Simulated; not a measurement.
Species: Cf I. Configuration: [Rn] 5f10 7s1 6d1 (not the ground configuration).

Method: Dirac Kohn-Sham, PBEsol, spin-unpolarised, spherical densities, finite nucleus; open shells fill j = l - 1/2 first; Fermi nuclear charge, rms radius 5.84 fm (estimated from 0.836 A^(1/3) + 0.57 fm); computed with a radial shooting solver on a logarithmic mesh with Libxc functionals.

Energy parts (hartree):
part                       energy
total                 -33067.7437
kinetic                41965.8223
electron-nucleus      -86733.8696
Hartree                12231.7515
exchange-correlation    -531.4479

Orbitals (lengths in bohr, moments of r in powers of bohr; r(90%) holds 90 % of the orbital's charge):
orbital,occ.,eigenvalue (hartree),r(90%),<r^4>,<r^2>,small-component weight
1s1/2,2,-4963.513,0.0231,1.393e-07,0.0002183,1.48e-01
2s1/2,2,-949.9752,0.0814,0.00001826,0.003179,3.53e-02
2p1/2,2,-919.4468,0.0700,0.00001019,0.002153,3.55e-02
2p3/2,4,-726.0310,0.0848,0.00002158,0.003310,2.92e-02
3s1/2,2,-244.5175,0.198,0.0006480,0.02062,1.22e-02
3p1/2,2,-230.2652,0.190,0.0005412,0.01836,1.22e-02
3p3/2,4,-184.9684,0.217,0.0009329,0.02441,1.03e-02
3d3/2,4,-162.3719,0.193,0.0005803,0.01816,1.02e-02
3d5/2,6,-153.5311,0.201,0.0006751,0.01975,9.79e-03
4s1/2,2,-64.46471,0.414,0.01274,0.09434,4.55e-03
4p1/2,2,-57.85468,0.415,0.01273,0.09321,4.45e-03
4p3/2,4,-45.66941,0.468,0.02067,0.1193,3.73e-03
4d3/2,4,-35.16859,0.471,0.02088,0.1167,3.52e-03
4d5/2,6,-32.98103,0.486,0.02376,0.1247,3.35e-03
4f5/2,6,-19.14183,0.482,0.02275,0.1142,3.01e-03
4f7/2,8,-18.54227,0.489,0.02420,0.1180,2.94e-03
5s1/2,2,-14.64384,0.832,0.2122,0.3896,1.56e-03
5p1/2,2,-11.94245,0.865,0.2467,0.4165,1.46e-03
5p3/2,4,-8.83983,0.980,0.4066,0.5341,1.19e-03
5d3/2,4,-4.87323,1.10,0.6420,0.6531,9.74e-04
5d5/2,6,-4.41230,1.14,0.7448,0.7023,9.14e-04
5f5/2,6,-0.15699,1.94,8.668,1.795,4.56e-04
5f7/2,4,-0.09815,2.06,12.55,2.023,4.27e-04
6s1/2,2,-2.02948,1.86,5.318,1.914,3.72e-04
6p1/2,2,-1.23660,2.12,8.872,2.418,2.95e-04
6p3/2,4,-0.76491,2.56,18.88,3.474,2.04e-04
6d3/2,1,-0.03335,6.67,1007,19.52,4.53e-05
6d5/2,0,-0.02040,8.02,2132,27.69,3.31e-05
7s1/2,1,-0.14293,5.95,538.2,18.20,3.43e-05

The highest occupied level is 6d3/2 at -0.908 eV. The density falls to 0.001 e/bohr^3 at r = 4.96 bohr.

Cost: the calculation behind this took 0.25 s on one thread (processor not recorded).
